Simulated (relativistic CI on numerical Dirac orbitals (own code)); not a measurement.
**Charge states of radium**

Calculated at this level of theory: Dirac-Coulomb-Breit CI, KLI orbitals optimised for each configuration, model QED (radiative potential, 1s self-energy scaled to tabulated hydrogen-like ionisation energies), valence Slater integrals scaled by 0.9 (own radial code, finite nucleus).

Each species is treated in one configuration, given outside its closed core. Radial values are for the open shell of highest l, unscaled and averaged over j; ζ includes the Breit term. Labels give the leading LS character, summed over repeated terms.

```
  Ion  Configuration  Its lowest level  LS weight (%)    g_J  g√(J(J+1))   ζ (cm⁻¹)  Next level    E (cm⁻¹)
Ra72+        3s2 3p4              3P_2             68  1.318        3.23  4.429e+06        1S_0      193500
Ra73+        3s2 3p3   J = 3/2 (mixed)             49  1.323        2.56  4.471e+06     4S°_3/2  6.5645e+06
Ra74+        3s2 3p2              3P_0             68               0.00  4.513e+06        3P_1  6.6446e+06
Ra75+         3s2 3p                 ?              ?      ?           ?          ?           ?           ?
Ra76+            3s2              1S_0            100               0.00                                   
Ra77+             3s            2S_1/2            100  1.973        1.71                                   
Ra78+        2s2 2p6              1S_0            100               0.00                                   
Ra79+        2s2 2p5           2P°_3/2            100  1.283        2.48  1.693e+07     2P°_1/2  2.5401e+07
Ra80+        2s2 2p4              3P_2             67  1.285        3.15  1.713e+07        1S_0      605080
Ra81+        2s2 2p3   J = 3/2 (mixed)             49  1.288        2.49  1.733e+07     4S°_3/2  2.5597e+07
Ra82+        2s2 2p2              3P_0             67               0.00  1.754e+07        3P_1  2.5907e+07
Ra83+         2s2 2p           2P°_1/2            100  0.590        0.51  1.775e+07     2P°_3/2  2.6629e+07
Ra84+            2s2              1S_0            100               0.00                                   
Ra85+             2s            2S_1/2            100  1.925        1.67                                   
Ra86+            1s2              1S_0            100               0.00
```

Fill in the row of Ra75+.

Its lowest level 2P°_1/2; LS weight (%) 100; g_J 0.637; g√(J(J+1)) 0.55; ζ (cm⁻¹) 4.555e+06; Next level 2P°_3/2; E (cm⁻¹) 6.8351e+06.

Time and hardware: 15 timed runs behind this took 0.03 to 0.04 s of wall time each (median 0.03 s), on one thread (processor not recorded).
